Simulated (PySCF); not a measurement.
Cost against size for one kind of job: PySCF 2.14.0, PBE0-D3(BJ)/def2-SVP geometry optimisation, gas phase; work: geometry optimisation from a GFN2-xTB start shaken at random. Hardware: Arm Neoverse N1, one thread, shared host. Other jobs ran on the host; a repeat could differ by tens of per cent or more. Peak memory is the resident size of the whole Python process, interpreter and libraries included.

```json
{"species (SMILES)": "[MgH2]", "atoms": "3", "electrons": "14", "basis functions": "28", "SCF cycles": "25", "gradient evaluations": "6", "wall time": "2.0 s", "peak memory": "0.22 GiB"}
{"species (SMILES)": "O=CN[SiH2]O", "atoms": "10", "electrons": "48", "basis functions": "99", "SCF cycles": "68", "gradient evaluations": "10", "wall time": "?", "peak memory": "?"}
{"species (SMILES)": "Pc1ccccc1", "atoms": "14", "electrons": "58", "basis functions": "137", "SCF cycles": "42", "gradient evaluations": "6", "wall time": "?", "peak memory": "?"}
{"species (SMILES)": "CCCC[N+](=O)[O-]", "atoms": "16", "electrons": "56", "basis functions": "143", "SCF cycles": "55", "gradient evaluations": "7", "wall time": "87 s", "peak memory": "0.63 GiB"}
{"species (SMILES)": "OB(O)[C@]12C[C@](Br)(C1)C2", "atoms": "17", "electrons": "94", "basis functions": "184", "SCF cycles": "83", "gradient evaluations": "13", "wall time": "?", "peak memory": "?"}
```

Task: Estimate the withheld figures.

Result: `O=CN[SiH2]O`: 51 s, 0.41 GiB; `Pc1ccccc1`: 74 s, 0.54 GiB; `OB(O)[C@]12C[C@](Br)(C1)C2`: 6.8 min, 0.82 GiB.

Task: With all rows, how does the wall time grow with the number of basis functions N?

Result: A straight line through log(time) against log(N) has slope 2.6 between N = 28 and 184, and the rows scatter about it by a factor of about 1.6 (standard error of the fit). This is a fit to these rows, whose iteration counts differ, not the method's formal scaling.

Task: Which species took longest, and how many times the shortest run?

Result: `OB(O)[C@]12C[C@](Br)(C1)C2`, at 6.8 min: about 200 times the shortest (2.0 s).
